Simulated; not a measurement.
`OCB1C=C1` + HBr → `BrB1C=C1` + CH₃OH at 500 K and 1 bar (ligand exchange at a B–C bond).

Program: an electronic-structure code. Geometries: PBE0-D4/def2-TZVP. ΔE: electronic, gas phase. CCSD(T)/CBS is the MP2 limit (def2-TZVPP, def2-QZVPP) plus CCSD(T) − MP2 in def2-TZVPP, frozen cores. This one scheme is used for every species. For Br outer-core shells are correlated without core-valence functions, which leaves a few kJ/mol of doubt a bond. Scalar relativity is left out up to krypton. One conformer a species, not always the lowest.

```csv
species,CCSD(T)/CBS energy (Eh),H − E (kJ/mol),S (J/(mol·K))
`OCB1C=C1`,-217.06592,239.6,374.1
HBr,-2573.91920,30.5,213.7
`BrB1C=C1`,-2675.39517,119.9,322.9
CH₃OH,-115.61712,157.0,265.4
```

H − E and S are ideal-gas, rigid-rotor, harmonic terms from PBE0-D4/def2-TZVP, for one conformer and one mirror image of each species. 1 Eh = 2625.50 kJ/mol, R = 8.31446 J/(mol·K).

By hand: ΔE, ΔH, ΔS and ΔG.

ΔE = (-2675.39517) + (-115.61712) − (-217.06592) − (-2573.91920) = -0.02717 Eh = -71.3 kJ/mol. Δ(H − E) = 119.9 + 157.0 − 239.6 − 30.5 = 6.8, so ΔH = -64.5 kJ/mol. ΔS = 322.9 + 265.4 − 374.1 − 213.7 = 0.5 J/(mol·K). ΔG = -64.5 − 500 × (0.5)/1000 = -64.8 kJ/mol.

By hand: the equilibrium constant, and the temperature at which ΔG would vanish if ΔH and ΔS stayed fixed.

log₁₀ K = −ΔG/(RT ln 10) = 6.8. ΔH and −TΔS have one sign here, so there is no such temperature.

The number of gas molecules stays the same, so ΔS is small and ΔH decides. A doubt of 5 kJ/mol in ΔE shifts log₁₀ K by 0.5 here. Other conformers and mirror images would add mixing entropy, several J/(mol·K) or more a flexible species. These are equilibria of isolated gas molecules and say nothing of rates. Largest T1 diagnostic: 0.010 (customary marks: 0.02 for closed shells, 0.045 for open ones).

ΔS is within the doubt of such terms, so its sign, and with it that verdict, could turn.

Wall times of runs on species here (2 to 10 atoms): PBE0-D4/def2-TZVPP single point (4 runs), 0.5 to 8 s each; PBE0-D4/def2-TZVP relaxation (4 runs), 2.5 s to 2 min each; CCSD(T)/def2-TZVPP single point (4 runs), 0.89 s to 3.6 min each; MP2/def2-QZVPP single point (2 runs), 15 to 57 s each; CCSD(T)/def2-QZVPP single point (2 runs), 6.5 to 87 s each; PBE0-D4/def2-TZVP vibrational analysis (4 runs), 3.5 s to 6.6 min each. They ran on 2 threads of various AMD EPYC, Arm Neoverse and Intel Xeon processors (where recorded). Some hosts were shared, and the program was a development build.
